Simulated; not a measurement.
Rf12+, configuration [Rn] 5f6.

All-electron calculation, Dirac Kohn-Sham, BLYP, spin-unpolarised, spherical densities, finite nucleus; open shells fill j = l - 1/2 first; Fermi nuclear charge, rms radius 5.95 fm (estimated from 0.836 A^(1/3) + 0.57 fm). Program: a radial shooting solver on a logarithmic mesh with Libxc functionals.

Energy parts (eV):
total: -1052291.44
kinetic: 1396647.93
electron-nucleus: -2795108.82
Hartree: 362417.77
exchange-correlation: -16248.32

Orbitals (lengths in bohr, moments of r in powers of bohr; r(max) is where P^2 peaks):
orbital	occ.	eigenvalue (eV)	r(max)	<r^4>	<r^2>
1s1/2	2	-157369.2	0.006357	9.893e-08	0.0001814
2s1/2	2	-31068.09	0.03978	0.00001250	0.002613
2p1/2	2	-30159.03	0.02712	6.793e-06	0.001736
2p3/2	4	-22967.05	0.03777	0.00001646	0.002888
3s1/2	2	-8318.775	0.1133	0.0004451	0.01705
3p1/2	2	-7887.366	0.1039	0.0003663	0.01506
3p3/2	4	-6178.164	0.1247	0.0006944	0.02105
3d3/2	4	-5501.089	0.09488	0.0004253	0.01555
3d5/2	6	-5183.671	0.1002	0.0005048	0.01710
4s1/2	2	-2440.972	0.2509	0.008521	0.07718
4p1/2	2	-2236.347	0.2456	0.008369	0.07562
4p3/2	4	-1763.365	0.2844	0.01464	0.1006
4d3/2	4	-1442.037	0.2706	0.01431	0.09689
4d5/2	6	-1360.138	0.2811	0.01650	0.1043
4f5/2	6	-937.4253	0.2325	0.01450	0.09209
4f7/2	8	-914.0934	0.2370	0.01550	0.09541
5s1/2	2	-756.0439	0.5051	0.1290	0.3051
5p1/2	2	-668.4236	0.5127	0.1444	0.3205
5p3/2	4	-538.2234	0.5865	0.2471	0.4199
5d3/2	4	-408.5109	0.6122	0.3363	0.4816
5d5/2	6	-388.6089	0.6337	0.3862	0.5164
6s1/2	2	-277.9480	0.9915	1.873	1.174
6p1/2	2	-245.3407	1.040	2.353	1.310
5f5/2	6	-236.7694	0.6959	0.7870	0.7085
5f7/2	0	-232.6370	0.7073	0.8382	0.7316
6p3/2	4	-211.9967	1.184	3.852	1.682
6d3/2	0	-166.9349	1.330	6.505	2.172
6d5/2	0	-162.2596	1.372	7.276	2.300
7s1/2	0	-141.7312	1.855	19.17	3.815
7p1/2	0	-128.6622	1.975	24.37	4.299
7p3/2	0	-116.8086	2.196	34.98	5.164

The highest occupied level is 6p3/2 at -212.00 eV. The configuration is held as typed, so some empty levels lie below it. For comparison, the ionisation energy in NIST's Atomic Spectra Database is 244 eV (theoretical). In exact Kohn-Sham theory the highest level is minus the ionisation energy, but local and semilocal functionals leave it too shallow, through self-interaction and a potential that decays too fast; potentials with the right tail come closer. Summed over all electrons, <r^2> = 27.28 bohr^2, which gives a Langevin (diamagnetic) susceptibility term of -21.6 x 10^-6 cm^3/mol. The electron density at the nucleus is 1.72e+07 e/bohr^3.

Beside tabulated values, note that spin-unpolarised runs miss the spin-polarisation part of the exchange energy of open shells.

Cost: the run behind this took 0.22 s of wall time on one thread (processor not recorded).
